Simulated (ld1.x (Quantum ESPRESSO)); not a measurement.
**Cutoff test, Cd, TM**

Cd, norm-conserving Troullier–Martins (Kleinman–Bylander form), made with ld1.x (Quantum ESPRESSO) 7.5 (PBE, scalar-relativistic). Core [Kr], reference 4d9 5s0 5p0 (charge +3). Waves: 5p (bound, empty): rc 1.85 bohr; 4d (bound): rc 1.65 bohr; 5s (bound, empty): rc 1.90 bohr. Local part: the s channel. Core correction: none.

The pseudo-atom Hamiltonian at the reference potential is diagonalised in spherical Bessel functions j_l(qr) that vanish at 20 bohr, with q² up to the cutoff. All-electron valence levels (Ry): 5p -1.7792, 4d -3.3679, 5s -2.3712.

How do the lowest levels (Ry) of each channel move with the cutoff, and are there ghosts?

```tsv
cutoff (Ry)	p #1	p #2	p #3	d #1	d #2	s #1	s #2	f #1	Σ f·Δε (mRy)
8	-1.9436	-0.8231	-0.4739	-1.4407	-0.6779	-2.3553	-0.9852	-0.6428	17344.6
18	-7.6383	-1.5510	-0.7351	-1.9402	-0.8476	-2.3662	-0.9899	-0.6433	12849.2
35	-22.1495	-1.7771	-0.7951	-3.0865	-0.9857	-2.3704	-0.9916	-0.6436	2533.0
55	-22.5405	-1.7784	-0.7955	-3.3567	-1.0008	-2.3712	-0.9918	-0.6436	101.2
90	-22.6779	-1.7790	-0.7956	-3.3677	-1.0016	-2.3712	-0.9918	-0.6436	1.8
140	-22.7237	-1.7792	-0.7956	-3.3679	-1.0016	-2.3712	-0.9918	-0.6436	0.1
400	-22.7310	-1.7792	-0.7956	-3.3679	-1.0016	-2.3712	-0.9918	-0.6436	0.0
```

Result: ghost state, extra bound levels that the all-electron valence spectrum of the same l lacks: p at -309.3 eV (a true bound ghost makes a file unfit for plane-wave use); 10 mRy is reached at 70 Ry and 1 mRy at 110 Ry.

Timing: the run behind this took 1.2 s on one thread (processor not recorded).
